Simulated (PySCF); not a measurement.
Run times: americium in ANO-RCC-VTZP

Measured wall times of calculations with PySCF 2.14 in ANO-RCC-VTZP, with scalar relativity by spin-free X2C-1e, run from one Python driver. Hardware: 2 threads of Neoverse-V2 on a shared host, 2.6 GiB allowed. The two-electron integrals over 120 functions were computed once and kept in memory (59 CPU seconds with the set-up); the times below exclude them. Kohn-Sham runs start from converged Hartree-Fock orbitals.

Launch command (the driver calls PySCF for each step listed in the task file):

```bash
OMP_NUM_THREADS=2 python atomrun2.py TASK.json OUT
```

```
      species                           step  iterations  wall time (s)
Am²⁺ [Rn] 5f7  UHF with spin-orbit constants           1            1.3
Am²⁺ [Rn] 5f7                            LDA           7            2.1
Am²⁺ [Rn] 5f7                            PBE           6            3.3
Am²⁺ [Rn] 5f7                           PBE0           7            4.5
Am²⁺ [Rn] 5f7                         r2SCAN           7            7.7
Am²⁺ [Rn] 5f7             MP2 (15 electrons)                       0.83
Am²⁺ [Rn] 5f7             MP2 (33 electrons)                        1.4
```

Peak memory of the process: 0.79 GiB. Times on a shared host vary from run to run.
